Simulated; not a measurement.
```yaml
crystal:
  periodic: [false, false, false]
  atoms:
    - {symbol: Zn, position_ang: [-0.848656, -0.926733, -0.001072]}
    - {symbol: Zn, position_ang: [0.980136, 0.761042, 0.192050]}
    - {symbol: Br, position_ang: [-2.074881, -2.802461, 0.328424]}
    - {symbol: Br, position_ang: [2.891479, 1.783531, 0.851560]}
    - {symbol: Br, position_ang: [-0.948088, 1.184621, -1.370962]}
basis:
  gaussian: {orbitals: def2-TZVP, initial_orbitals: start.molden}
magnetization: {spin_polarized: true, initial_magnetization: 1}
hamiltonian: {xc: {name: wB97X-V}}
scf: {omitted_lower_state_checks: [starts]}
output: {orbitals: {seedname: orbitals}}
```

The file start.molden holds the orbitals of an earlier run on this structure, at another level or in another basis.

```sh
$ dft run in.yaml --threads 4 --pin off --events-out ev --progress --plain --max-ram 4787MiB
```

Q: Does this run fit into the memory that it is given?

A: No. It has 240 basis functions, and the program plans for 6 GiB where 5 GiB are given.

Timing: the wB97X-V/def2-TZVP single point behind this (5 atoms in its input) lasted 2 s of wall time on 4 threads of Arm Neoverse V1. The host was shared, and the program was a development build.
